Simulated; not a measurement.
Reaction (redistribution): `[CH3][In]([SH])[SiH2]O` + `Cl[SiH2]Br` → `O[SiH2][SiH2]Br` + `[CH3][In]([SH])[Cl]`

Program: an electronic-structure code. Geometries: PBE0-D4/def2-TZVP. ΔE: electronic, gas phase. CCSD(T)/CBS is the MP2 limit (def2-TZVPP, def2-QZVPP) plus CCSD(T) − MP2 in def2-TZVPP, frozen cores. Functionals use def2-TZVPP. B3LYP here is the variant with VWN-RPA as its local correlation; programs differ in this. def2 core potentials past Kr. For Br, In outer-core shells are correlated without core-valence functions, which leaves a few kJ/mol of doubt a bond. Scalar relativity is left out up to krypton. One conformer a species, not always the lowest.

```json
{"level": "PBE0-D4", "ΔE (kJ/mol)": "-11.5"}
{"level": "B3LYP-D4", "ΔE (kJ/mol)": "-10.9"}
{"level": "B3LYP", "ΔE (kJ/mol)": "-10.1"}
{"level": "SCS-MP2/def2-TZVPP", "ΔE (kJ/mol)": "-6.6"}
```

(1) What does CCSD(T)/CBS give? (Estimate.)

Largest T1 diagnostic among the species: 0.013.

Answers

(1) The program gave: -9.8 kJ/mol. The listed levels differ from it by -1.7, -1.1, -0.3, 3.2 kJ/mol.

In def2-TZVPP, CCSD(T) changes the Hartree–Fock value by +12.2 kJ/mol (the triples alone add +0.4 kJ/mol) and MP2 changes it by +18.8 kJ/mol.

CCSD(T)/CBS has its own doubt, a few kJ/mol and more with outer-core shells, so smaller differences from it don't rank the levels.

Wall-clock times of runs on species here (5 to 12 atoms): PBE0-D4/def2-TZVPP single point (4 runs), 2.1 to 3.5 s each on 2 to 4 threads, plus one NVIDIA H100 GPU for one of the runs; PBE0-D4/def2-TZVP vibrational analysis (3 runs), 38 s to 2 min each on 2 to 4 threads. They ran on AMD EPYC 7R13 or Arm Neoverse V1 (where recorded). Some hosts and some GPUs were shared with other jobs. The program was a development build.
